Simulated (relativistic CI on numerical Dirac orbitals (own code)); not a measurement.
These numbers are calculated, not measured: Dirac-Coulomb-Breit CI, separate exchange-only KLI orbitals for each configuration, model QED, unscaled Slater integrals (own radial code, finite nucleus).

The strongest absorption lines from the ground level of an ion, among the configurations computed and to levels below about 40200 eV (vacuum wavelength in Å, gf): 0.3101 (0.025), 0.3141 (0.024), 0.3392 (0.055), 0.3489 (0.061), 0.4254 (0.16), 0.4646 (0.27), 1.4530 (0.53), 37.232 (0.0073).

Which ion is it?
A. Db¹⁰⁴⁺
B. Ac⁸⁶⁺
C. Db¹⁰²⁺
D. Db¹⁰⁰⁺

C. Db¹⁰²⁺ has 3 electrons and the ground level 2s 2S_1/2; the strongest line goes to 2p 2P°_3/2. The pattern of lines fixes the number of electrons, and along that sequence the line energies rise steadily with the charge (about as its square where n changes within one kind of shell, about linearly where n is kept but much faster in heavy ions where fine structure, which grows about as Z⁴, sets the gap, and irregularly where shells cross), which fixes Z. Configurations outside the model, such as inner-shell arrays, can give stronger lines. At this charge energies of transitions that change n are usually good to better than 1 %, and those within a shell (Δn = 0) to a few per cent.

The run behind this took 0.65 s (wall time) on one thread (processor not recorded).
